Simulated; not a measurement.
Consider the formal exchange of groups at the Si–Cl bond: `C[SiH](Cl)I` + CH₄ → `C[SiH](C)I` + HCl.

Gas-phase electronic energies from the program, PBE0-D4/def2-TZVP geometries. CCSD(T)/CBS is the MP2 limit (def2-TZVPP, def2-QZVPP) plus CCSD(T) − MP2 in def2-TZVPP, frozen cores. This one scheme is used for every species. DFT in def2-TZVPP. def2 core potentials past Kr. For I outer-core shells are correlated without core-valence functions, which leaves a few kJ/mol of doubt a bond.

(1) Is it downhill or uphill in electronic energy at CCSD(T)/CBS, and by how much? (An estimate is asked.)

(2) What do these levels give: LDA (SPW92), revPBE-D4, r2SCANh-D4, BHLYP-D4, ωB97X-V, B2PLYP, PBE-QIDH, PBE0, CAM-B3LYP, CCSD(T)/def2-SVP, CCSD/def2-TZVPP, CCSD/CBS(def2)? (Best estimate.)

Largest T1 diagnostic among the species: 0.008.

Results:

(1) Computed: Uphill: ΔE = +1.02 eV.

(2) The program gave: LDA (SPW92) 0.97, revPBE-D4 1.02, r2SCANh-D4 1.06, BHLYP-D4 1.08, ωB97X-V 1.03, B2PLYP 1.06, PBE-QIDH 1.03, PBE0 1.03, CAM-B3LYP 1.04, CCSD(T)/def2-SVP 0.98, CCSD/def2-TZVPP 0.98, CCSD/CBS(def2) 1.02 eV.

Leaving LDA and LC-ωPBE aside and taking each functional with its dispersion term where it has one, the values, not all of them listed here, spread over 0.06 eV, from revPBE-D4 to B97M-V. LDA lies −0.06 eV from PBE without D4. At CCSD(T), def2-SVP lies −0.05 eV from the extrapolated value and def2-TZVPP −0.04 eV.

Wall-clock times of runs on species here (2 to 11 atoms): revPBE-D4/def2-TZVPP single point (4 runs), 0.2 to 2.3 s each; CCSD(T)/def2-SVP single point (4 runs), 0.1 to 7 s each; B97M-V/def2-TZVPP single point (4 runs), 0.7 to 12 s each; CCSD(T)/def2-TZVPP single point (4 runs), 0.25 s to 3.8 min each. They ran on 2 to 4 threads of Arm Neoverse V2 (where recorded). Some hosts were shared with other jobs. The program was a development build.
